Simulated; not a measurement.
Results of a calculation; reference values are marked as such.
The mean radii <r> (bohr) of the occupied orbitals of an atom or ion are listed with their occupations. Level of theory: scalar-relativistic Kohn-Sham, SCAN, spin-polarised, spherical densities, finite nucleus; meta-GGA in the generalised Kohn-Sham scheme; Fermi nuclear charge, rms radius of each element as measured or else 0.836 A^(1/3) + 0.57 fm (a radial shooting solver on a logarithmic mesh with Libxc functionals).

| orbital | occ. | <r> |
|---|---|---|
| 1s up | 1 | 0.01142 |
| 1s down | 1 | 0.01142 |
| 2s up | 1 | 0.04788 |
| 2s down | 1 | 0.04788 |
| 2p up | 3 | 0.04633 |
| 2p down | 3 | 0.04633 |
| 3s up | 1 | 0.1240 |
| 3s down | 1 | 0.1240 |
| 3p up | 3 | 0.1311 |
| 3p down | 3 | 0.1311 |
| 3d up | 5 | 0.1202 |
| 3d down | 5 | 0.1202 |
| 4s up | 1 | 0.2657 |
| 4s down | 1 | 0.2657 |
| 4p up | 3 | 0.2914 |
| 4p down | 3 | 0.2914 |
| 4d up | 5 | 0.3011 |
| 4d down | 5 | 0.3011 |
| 4f up | 7 | 0.2898 |
| 4f down | 7 | 0.2898 |
| 5s down | 1 | 0.5366 |
| 5s up | 1 | 0.5362 |
| 5p down | 3 | 0.6103 |
| 5p up | 3 | 0.6098 |
| 5d down | 5 | 0.7007 |
| 5d up | 5 | 0.7001 |
| 6s up | 1 | 1.175 |
| 6p up | 3 | 1.492 |
| 6p down | 3 | 1.464 |
| 5f up | 7 | 0.9723 |
| 5f down | 7 | 0.9642 |
| 7s up | 1 | 2.840 |
| 6d up | 1 | 2.261 |

Name the element and its charge. Open shells, if any, are filled with parallel spins first.

Answer. Z = 103, lawrencium, charge +2: Lr2+ in [Xe] 4f14 5d10 5f14 6s1 6p6 7s1 6d1. The 1s radius gives Z: for a bare nucleus <r> = (2 gamma + 1)/(2Z) with gamma = sqrt(1 - (Z/c)^2), 0.01126 bohr for Z = 103, and screening makes it slightly larger (0.01142 here). The occupations add up to 101, and the charge is Z minus that.

Time and hardware: the run behind this took 0.36 s (wall time) on one thread (processor not recorded).
